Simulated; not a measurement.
## Reading a saddle point

A first-order saddle point of C2H6O2Si, singlet, PBE0-D4/def2-TZVP, with one imaginary mode of 1323i cm⁻¹:

H1  (1.232, -1.403, -0.887)
Si2  (1.530, -1.458, 0.969)
C3  (0.263, -0.265, 0.065)
O4  (-0.575, 0.653, 0.413)
C5  (-1.336, 1.303, -0.622)
O6  (0.396, -0.570, -1.160)
H7  (0.691, -2.135, 2.016)
H8  (2.369, -0.520, 1.791)
H9  (-1.966, 2.025, -0.109)
H10  (-1.940, 0.569, -1.156)
H11  (-0.663, 1.801, -1.320)
(Å)

Program: an electronic-structure code. Basis: def2-TZVPP and def2-QZVPP. Cores are frozen in the correlated methods. Extrapolation: Hartree–Fock as exp(−7.88 √X), correlation as X^−2.97.

(1) Which contacts change along the imaginary mode, and what lies on either side? (Judge from chemistry; the calculation decides.)

(2) Which side is lower, and how far does the saddle lie above each? (An estimate is asked for; the value comes from the calculation.)

The T1 diagnostic stays at or below 0.021. The restricted Hartree–Fock reference is unstable towards an unrestricted one at one or more of these structures. The start structure is not quite a true minimum (one mode of 29i cm⁻¹).

## Answers

(1) Computed: The step is C₂H₆O₂Si (COC(=O)[SiH3]) → C₂H₆O₂Si (COC(O)=[SiH2]). Shortening one way: H1–O6; lengthening the same way: H1–Si2.
```tsv
pair	one side (Å)	saddle (Å)	other side (Å)
H1–O6	3.09	1.21	0.97
H1–Si2	1.48	1.88	2.73
```

(2) The calculation gives: The side with H1–Si2 short is lower by 178.0 kJ/mol; the saddle lies 256.5 kJ/mol above it and 78.5 kJ/mol above the other (CCSD(T) at an estimated basis limit (MP2 extrapolated from triple and quadruple zeta, plus CCSD(T) − MP2 in triple zeta); electronic energies).

For scale, one of the runs: CCSD(T)/def2-TZVPP, 250 basis functions, launched by `dft run in.yaml --threads 4 --pin off --events-out ev --progress --plain --max-ram 9574MiB`. Hardware: 4 CPU threads of an Arm Neoverse V2, shared host. Wall time 120 s; peak host memory 5.5 GiB.
